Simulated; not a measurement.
Reactions of Cl2FHOZr (`[OH][Zr]([F])([Cl])[Cl]`).

Program: an electronic-structure code. Geometries: PBE0-D4/def2-TZVP. ΔE: electronic, gas phase. CCSD(T)/CBS is the MP2 limit (def2-TZVPP, def2-QZVPP) plus CCSD(T) − MP2 in def2-TZVPP, frozen cores. This one scheme is used for every species. DFT in def2-TZVPP. B3LYP here is the variant with VWN-RPA as its local correlation; programs differ in this. def2 core potentials past Kr. For Zr outer-core shells are correlated without core-valence functions, which leaves a few kJ/mol of doubt a bond. Each species was taken in one conformer, which may not be the lowest.

```csv
reaction,B97M-V (kJ/mol),B3LYP-D4 (kJ/mol),HF/CBS(def2) (kJ/mol),PBE0-D4 (kJ/mol),CCSD(T)/CBS(def2) (kJ/mol)
`[OH][Zr]([F])([Cl])[Cl]` + `C#[C][Zr]([Cl])([Cl])[C]#C` → `C#[C][Zr]([OH])([F])[Cl]` + `C#[C][Zr]([Cl])([Cl])[Cl]`,-1,-2,0,-2,-3
`[OH][Zr]([F])([Cl])[Cl]` + acetylene → `C#[C][Zr]([OH])([F])[Cl]` + HCl,134,134,141,134,133
`[OH][Zr]([F])([Cl])[Cl]` + HCl → `[F][Zr]([Cl])([Cl])[Cl]` + H₂O,-23,-19,-18,-24,-22
`[OH][Zr]([F])([Cl])[Cl]` + NH₃ → `[NH2][Zr]([OH])([Cl])[Cl]` + H–F,121,110,119,107,102
`[OH][Zr]([F])([Cl])[Cl]` + H₂S → `[F][Zr]([SH])([Cl])[Cl]` + H₂O,47,49,64,41,44
```

Largest T1 diagnostic: 0.017, for `[F][Zr]([SH])([Cl])[Cl]`.

Wall times of runs on species here: PBE0-D4/def2-TZVP vibrational analysis (13 runs), 0.8 s to 3.9 min each. They ran on 2 to 4 threads of various AMD EPYC and Arm Neoverse processors (where recorded), plus one NVIDIA H100 GPU for one of the runs. Some shared hosts and GPUs; development build.
